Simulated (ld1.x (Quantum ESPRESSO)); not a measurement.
# Which change was made? (Pu, TM)

Pu, norm-conserving Troullier–Martins (Kleinman–Bylander form), made with ld1.x (Quantum ESPRESSO) 7.5 (PBE, scalar-relativistic). Core [Xe] 4f14 5d10, reference 5f5 6s2 6p6 6d1 7s2 7p0. Waves: 6s (bound): rc 1.95 bohr; 6p (bound): rc 1.70 bohr; 6d (bound): rc 3.00 bohr; 5f (bound): rc 1.70 bohr. Local part: all-electron potential smoothed inside 1.60 bohr (lloc = -2). Core correction: none.

Occupied shells without a wave of their own: 7s. They enter only through the test configuration that unscreens the potential.

Cutoffs, loose and tight: the cutoffs (Ry, on a coarse ladder) from which the occupation-weighted sum of valence levels, in a spherical-Bessel basis at the reference potential, stays within 10 and 1 mRy of its value at 400 Ry. They do not see the model core or the augmentation charge, which bear on the density cutoff. Test errors are all-electron minus pseudo excitation energies from the reference, over the configurations 5f6 6s2 6p6 6d0 7s2 7p0; 5f6 6s2 6p6 6d0 7s1 7p0; 5f6 6s2 6p6 6d0 7s0 7p0; 5f7 6s2 6p6 6d0 7s0 7p0; 5f6 6s1 6p6 6d0 7s2 7p0; 5f6 6s2 6p6 6d0 7s1 7p1; 5f6 6s2 6p5 6d0 7s2 7p0; variants that change the core or the reference have their own tests. The largest error is taken over the tests solved by every variant that gives reliable tests at all, those not shown here included: 5f6 6s1 6p6 6d0 7s2 7p0; 5f6 6s2 6p5 6d0 7s2 7p0; 5f6 6s2 6p6 6d0 7s0 7p0; 5f6 6s2 6p6 6d0 7s1 7p0; 5f6 6s2 6p6 6d0 7s2 7p0; 5f7 6s2 6p6 6d0 7s0 7p0.

The base gives: outcome: generated, misses its reference levels by 0.42 eV; cutoff, loose: 100 Ry; cutoff, tight: 110 Ry; bound ghosts: none; largest test error (meV): -1119.

(1) After one change the result is: outcome: failed: invmat: error in DGETRF. Which change was it?
A. local potential the p channel
B. local potential all-electron potential smoothed inside 1.40 bohr (lloc = -2)
C. type PAW; waves now 6s (bound): rcut 1.80, rcutus 1.95 bohr; 7s (bound): rcut 1.80, rcutus 1.95 bohr; 6p (bound): rc 1.70 bohr; 7p (bound): rc 1.70 bohr; 6d (bound): rcut 2.60, rcutus 3.00 bohr; 6d channel at 1.05 Ry: rcut 2.60, rcutus 3.00 bohr; 5f (bound): rcut 1.50, rcutus 1.70 bohr; 5f channel at 2.25 Ry: rcut 1.50, rcutus 1.70 bohr; local potential all-electron potential smoothed inside 1.95 bohr (lloc = -1); core correction a·sin(br)/r model core, default radius (ld1.x builds one for every PAW set, though the input has nlcc=.false.); augmentation PSQ, inside the norm-conserving radii

Results:

(1) C. The others give: local potential the p channel → outcome: generated, misses its reference levels by 0.18 eV; cutoff, loose: 100 Ry; cutoff, tight: 110 Ry; bound ghosts: none; largest test error (meV): -546 | local potential all-electron potential smoothed inside 1.40 bohr (lloc = -2) → outcome: failed: run_pseudo: Errors in PS-KS equation.

Time and hardware: 4 timed runs behind this (2 unconverged or failed) lasted 0.17 to 2.5 s of wall time each, on one thread (processor not recorded).
